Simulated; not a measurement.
System: CH8ClNSi2 (charge 0, singlet). 
Coordinates optimised at B3LYP-D3(BJ)/def2-TZVP:
```
N
H 1 1.0121
Si 1 1.7175 2 113.86
Si 1 1.7354 2 115.04 3 167.18
H 3 1.4760 1 107.47 2 -24.70
H 4 1.4779 1 107.34 2 -178.44
H 4 1.4823 6 109.61 1 120.16
H 4 1.4825 6 109.26 7 117.87
C 3 1.8566 5 113.03 1 124.16
H 9 1.0905 3 111.19 5 176.61
H 9 1.0911 10 107.94 3 120.83
H 9 1.0919 10 108.47 11 117.56
Cl 3 2.0880 5 105.68 1 -119.20
```

Total electronic energies in hartree. Cores are frozen in the correlated levels unless marked. No spin-orbit coupling. Non-relativistic. CBS(X,Y): correlation extrapolated as X^-3; Hartree-Fock from the larger set.

| level | program | energy (Eh) |
|---|---|---|
| r2SCAN/def2-TZVPD | unnamed code | -1136.90728 |
| B3LYP/def2-TZVPD | unnamed code | -1137.11130 |
| LC-wPBE-D3(BJ)/def2-TZVPD | unnamed code + dftd3 | -1136.69993 |
| MP2/6-31G* | unnamed code | -1134.98333 |
| RI-MP2/aug-cc-pV(Q+d)Z | unnamed code | -1135.47932 |
| SCS-MP2/6-31G* | unnamed code | -1134.98054 |
| SCS-MP2/cc-pV(D+d)Z | unnamed code | -1135.13394 |
| CCSD(T)/STO-3G | unnamed code | -1121.95641 |
| CCSD(T)/CBS(cc-pV(T+d)Z,cc-pV(Q+d)Z) | unnamed code | -1135.6115 |

Totals of different functionals don't rank their quality; only differences between species are comparable.
